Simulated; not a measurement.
The numbers below are computed, except where a source is named.
Lv I, configuration [Rn] 5f14 6d10 7s2 7p4 (a chosen configuration; the ground configuration is not known). Code: a radial shooting solver on a logarithmic mesh with Libxc functionals. Model: Dirac Kohn-Sham, PBEsol, spin-unpolarised, spherical densities, finite nucleus; open shells fill j = l - 1/2 first; Fermi nuclear charge, rms radius 6.12 fm (estimated from 0.836 A^(1/3) + 0.57 fm).

X-ray form factor f0, the Fourier transform of the density (f0(0) = 116):

| sin(theta)/lambda (1/angstrom) | f0 (electrons) |
|---|---|
| 0.05 | 114.331 |
| 0.1 | 110.142 |
| 0.15 | 104.820 |
| 0.2 | 99.235 |
| 0.25 | 93.788 |
| 0.3 | 88.649 |
| 0.4 | 79.487 |
| 0.5 | 71.732 |
| 0.6 | 65.135 |
| 0.8 | 54.585 |
| 1 | 46.698 |
| 1.25 | 39.518 |
| 1.5 | 34.268 |
| 2 | 26.494 |

The run behind this took 0.29 s of wall time on one thread (processor not recorded).
